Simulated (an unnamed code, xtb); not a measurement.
One start, two levels: FH5O2Si2 (intended: SMILES O[SiH2][Si@H](O)F), force-field geometry of the drawing.

```xyz
10

O     -0.0808    -0.7588     2.2091
Si    -0.1492    -0.9883     0.5098
Si     0.1141     0.9762    -0.5213
O      0.0472     0.7474    -2.2210
F      1.6066     1.6373    -0.0981
H     -0.8767    -0.2083     2.4193
H     -1.4513    -1.5641     0.1415
H      0.9256    -1.9020     0.0952
H     -0.9611     1.8897    -0.1074
H      0.8256     0.1709    -2.4272
```
Charge 0, spin multiplicity 1.

With GFN2-xTB as run in xtb the first stationary point (very flat minimum (lowest mode 7 cm⁻¹; its symmetry is not resolved)) lies 17.2 kcal/mol below the start; the intended bonds are there; point group C1.

Task: What does PBE0/def2-TZVP, restricted in the unnamed code give from the same start?

Result: The same connectivity: the first stationary point (minimum) lies 11.3 kcal/mol below the start; the intended bonds are there; point group C1.
Distances (Å): O1–Si2 1.651, O1–H6 0.958, Si2–Si3 2.360, Si2–H7 1.493, Si2–H8 1.487, Si3–O4 1.638, Si3–F5 1.604, Si3–H9 1.482, O4–H10 0.958; angles (°): Si2–O1–H6 118.4, O1–Si2–Si3 114.3, O1–Si2–H7 111.6, O1–Si2–H8 105.6, Si3–Si2–H7 107.7, Si3–Si2–H8 109.3, H7–Si2–H8 108.1, Si2–Si3–O4 111.2, Si2–Si3–F5 108.1, Si2–Si3–H9 115.4, O4–Si3–F5 110.4, O4–Si3–H9 104.9, F5–Si3–H9 106.7, Si3–O4–H10 118.7. PBE0: Another start of this set ends 1.50 kcal/mol lower at this level (same bonds; that end against this one: sorted bond angles differing by up to 11°; O–Si–Si–O torsions 19° against 165°; C1). Bonds are judged by distance (1.2 times the sum of covalent radii, 1.32 for bridging hydrogen, 1.5 where pieces are held stiffly; atoms across a flat four-ring of two O, N, S or halogen bridges, and doubly bridged s-block atoms, are not joined).
